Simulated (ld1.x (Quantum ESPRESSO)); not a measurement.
astatine (At): one change to a TM potential, before and after

* Element: At
* Generator: ld1.x (Quantum ESPRESSO) 7.5
* Type: norm-conserving Troullier–Martins (Kleinman–Bylander form)
* Functional: LDA (PZ)
* Relativity: scalar-relativistic
* Frozen core: [Kr] 4d10 4f14 5s2
* Valence charge: 23
* Reference configuration: 5p6 5d10 6s1.75 6p5.25
* Partial waves: 6s (bound): rc 1.85 bohr; 5p (bound): rc 1.40 bohr; 5d (bound): rc 1.50 bohr
* Local potential: the d channel
* Core correction: none

Occupied shells without a wave of their own: 6p. They enter only through the test configuration that unscreens the potential.

All-electron outer shells of the reference configuration (LDA (PZ), scalar-relativistic, ld1.x):

| shell | level (eV) | outermost node (bohr) | outermost maximum (bohr) |
| --- | --- | --- | --- |
| 4f | -195.29 | – | 0.33 |
| 5s | -187.15 | 0.43 | 0.74 |
| 5p | -117.32 | 0.46 | 0.81 |
| 5d | -40.12 | 0.49 | 0.97 |
| 6s | -19.91 | 0.93 | 1.70 |
| 6p | -7.01 | 1.07 | 2.16 |

Change: core correction a·sin(br)/r model core inside 1.22 bohr (6p counted twice).

Cutoffs: the cutoffs (Ry, on a coarse ladder) from which the occupation-weighted sum of valence levels, in a spherical-Bessel basis at the reference potential, stays within 10 and 1 mRy of its value at 400 Ry; they do not see the model core or the augmentation charge, which bear on the density cutoff. Errors are all-electron minus pseudo energies relative to the spin-unpolarised reference configuration.

What does the change do?

The potential gets neither clearly harder nor softer (80 Ry and 140 Ry → 80 Ry and 140 Ry); both files keep a bound ghost (s); of the 9 tests that both files solve, the error grows in 8 and shrinks in 0 by more than 15 % and 0.3 meV (median size 5.6 → 25.5 meV). In the changed file ld1.x takes every shell without a wave as core, so the model core holds the 6p electrons as well and exchange and correlation see them twice. This cancels in the reference configuration, but the file is broken for other ones, and its errors say nothing about a proper core correction. A model core, the more so a compact one, raises the density cutoff, which this test does not measure.

| quantity | base | changed |
| --- | --- | --- |
| cutoff, loose | 80 Ry | 80 Ry |
| cutoff, tight | 140 Ry | 140 Ry |
| bound ghosts | s | s |
| error for 5p6 5d10 6s2 6p5, meV [ΔE -3.21 eV] | +4.7 | +4.0 |
| error for 5p6 5d10 6s2 6p4, meV [ΔE 7.48 eV] | +20 | -76 |
| error for 5p6 5d10 6s2 6p3, meV [ΔE 26.44 eV] | +39 | -339 |
| error for 5p6 5d9 6s2 6p6, meV [ΔE 31.49 eV] | -46 | -75 |
| error for 5p6 5d10 6s1 6p5, meV [ΔE 21.12 eV] | -1.9 | -66 |
| error for 5p6 5d10 6s1 6p6, meV [ΔE 9.77 eV] | -21 | -25 |
| error for 5p6 5d10 6s2 6p5.3, meV [ΔE -4.94 eV] | +0.6 | -5.4 |
| error for 5p6 5d10 6s1.75 6p5.25 (spin-polarised), meV [ΔE -0.11 eV] | +0.7 | -26 |
| error for 5p6 5d10 6s2 6p5 (spin-polarised), meV [ΔE -3.32 eV] | +5.6 | -23 |
| s: phases at 1.99 bohr within 0.05 rad from the reference energy up to (Ry; the scan ends near 5) | 4.0 | 4.0 |
| p: phases at 1.99 bohr within 0.05 rad from the reference energy up to (Ry; the scan ends near 5) | to the end of the scan | to the end of the scan |
| d: phases at 1.99 bohr within 0.05 rad from the reference energy up to (Ry; the scan ends near 5) | 2.4 | 2.4 |

 A true bound ghost makes a file unfit for plane-wave use even where its test errors are small: the radial tests pick states by their node count and pass the ghost by.

Of two timed runs behind this, the shorter took 4.3 s of wall time and the longer 7.7 s, on one thread (processor not recorded).
